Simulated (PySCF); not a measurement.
The PySCF input:
```python
from pyscf import gto, scf
from pyscf.prop import polarizability

mol = gto.M(
    atom='''
Te   -0.023267   -0.083550    0.661818
Cl   -0.998738   -1.354383   -1.065243
Si    1.032289    1.552036   -0.912410
H     2.012848    0.910409   -1.781913
H     1.690752    2.497590   -0.021451
H     0.032794    2.232598   -1.728281
''',
    basis='def2-svp',
    ecp={'Te': 'def2-svp'},
    charge=0,
    spin=0,
    verbose=4,
)

mf = scf.RHF(mol)
mf.kernel()
alpha = mf.Polarizability().polarizability()[2, 2]
print('alpha_zz =', alpha)
```

### Question
Predict the HOMO-LUMO gap from HF/def2-SVP, polarisability (PySCF).

### Answer
9.84 eV

### Question
Give the Mulliken (on the basis functions themselves) charges in atom order at the level HF/def2-SVP, polarisability.

### Answer
Te1 0.10, Cl2 -0.33, Si3 0.56, H4 -0.10, H5 -0.13, H6 -0.10

### Question
What dipole moment does HF/def2-SVP, polarisability give?

### Answer
2.60 D

### Question
Give the HOMO energy at the level HF/def2-SVP, polarisability.

### Answer
-8.87 eV

### Question
Predict the number of basis functions from HF/def2-SVP, polarisability.

### Answer
77

### Question
What is the computed polarisability along z (HF/def2-SVP, polarisability)?

### Answer
66.9 bohr³
